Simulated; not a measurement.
All-electron atom: Rg+ in [Rn] 5f14 7s(up 0.5, down 0.5) 6d(up 5, down 4) (fractional occupations, a model configuration). Calculated with a radial shooting solver on a logarithmic mesh with Libxc functionals: scalar-relativistic Kohn-Sham, SCAN, spin-polarised, spherical densities, finite nucleus; meta-GGA in the generalised Kohn-Sham scheme; Fermi nuclear charge, rms radius 6.05 fm (estimated from 0.836 A^(1/3) + 0.57 fm).

X-ray form factor f0, the Fourier transform of the density (f0(0) = 110):

| sin(theta)/lambda (1/angstrom) | f0 (electrons) |
|---|---|
| 0.05 | 108.768 |
| 0.1 | 105.398 |
| 0.15 | 100.654 |
| 0.2 | 95.332 |
| 0.25 | 89.991 |
| 0.3 | 84.917 |
| 0.4 | 75.887 |
| 0.5 | 68.274 |
| 0.6 | 61.829 |
| 0.8 | 51.632 |
| 1 | 44.104 |
| 1.25 | 37.293 |
| 1.5 | 32.244 |
| 2 | 24.471 |

Timing: the run behind this took 0.45 s of wall time on one thread (processor not recorded).
